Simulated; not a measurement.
Results of a calculation; reference values are marked as such.
Species: neutral uranium. Configuration: [Rn] 5f3 6d1 7s2. Code: a radial shooting solver on a logarithmic mesh with Libxc functionals. Model: scalar-relativistic Kohn-Sham, exchange-only r2SCAN, spin-polarised, spherical densities, finite nucleus; open shells are filled with parallel spins first (spin-orbit coupling, left out, can overturn this in heavy ions); meta-GGA in the generalised Kohn-Sham scheme; Fermi nuclear charge, rms radius 5.8571 fm.

Radial electron density D(r) = 4 pi r^2 rho(r):

```
   r/bohr * D(r) (the largest magnitude, 181, reaches the edge; | marks zero)
 0.002078 |               *
 0.002458 |                  *
 0.002908 |                      *
  0.00344 |                          *
  0.00407 |                             *
 0.004814 |                                 *
 0.005695 |                                    *
 0.006736 |                                      *
 0.007969 |                                       *
 0.009427 |                                       *
  0.01115 |                                      *
  0.01319 |                                    *
   0.0156 |                                   *
  0.01846 |                                   *
  0.02184 |                                     *
  0.02583 |                                         *
  0.03031 |                                               *
  0.03586 |                                                    *
  0.04242 |                                                      *
  0.05018 |                                                    *
  0.05936 |                                               *
  0.07021 |                                           *
  0.08306 |                                           *
  0.09825 |                                                *
   0.1162 |                                                    *
   0.1375 |                                                 *
   0.1626 |                                        *
   0.1924 |                                *
   0.2276 |                                *
   0.2692 |                                    *
   0.3185 |                                    *
   0.3767 |                            *
   0.4421 |                   *
    0.523 |             *
   0.6186 |           *
   0.7318 |          *
   0.8657 |        *
    1.024 |     *
    1.211 |   *
    1.433 |  *
    1.695 |  *
    2.005 | *
    2.372 |*
    2.806 |*
    3.319 *
    3.927 *
    4.645 *
    5.495 *
    6.448 *
    7.628 *
    9.023 *
    10.67 *
    12.63 *
```

D(r) has 4 maxima, at r = 0.00856, 0.0424, 0.118, 0.292 bohr, and minima at 0.0173, 0.0749, 0.208 bohr, inside which lie 1.84, 10.85, 30.06 electrons.

The run behind this took 0.42 s (wall time) on one thread (processor not recorded).
